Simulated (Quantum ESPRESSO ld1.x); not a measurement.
The numbers below are computed, except where a source is named.
Task: The mean radii <r> (bohr) of the occupied orbitals of an atom or ion are listed with their occupations. Level of theory: non-relativistic Kohn-Sham, LDA (Slater exchange, Gunnarsson-Lundqvist correlation), spin-unpolarised, spherical densities, point nucleus (ld1.x of Quantum ESPRESSO 7.5).

orbital  occ.      <r>
1s          2  0.01609
2s          2  0.06729
2p          6  0.05671
3s          2   0.1673
3p          6   0.1585
3d         10   0.1372
4s          2   0.3558
4p          6   0.3548
4d         10   0.3500
4f         14   0.3351
5s          2   0.7302
5p          6   0.7602
5d         10   0.8429
6s          2    1.656
6p          6    1.879
5f          6    1.253
7s          2    4.716

Name the element and its charge.

Result: Z = 94, plutonium, charge 0: Pu in [Rn] 5f6 7s2. The 1s radius gives Z: for a bare nucleus <r> = 1.5/Z, 0.01596 bohr for Z = 94, and screening makes it slightly larger (0.01609 here). The occupations add up to 94, and the charge is Z minus that.

The calculation behind this needed 0.81 s of wall time on one thread (processor not recorded).
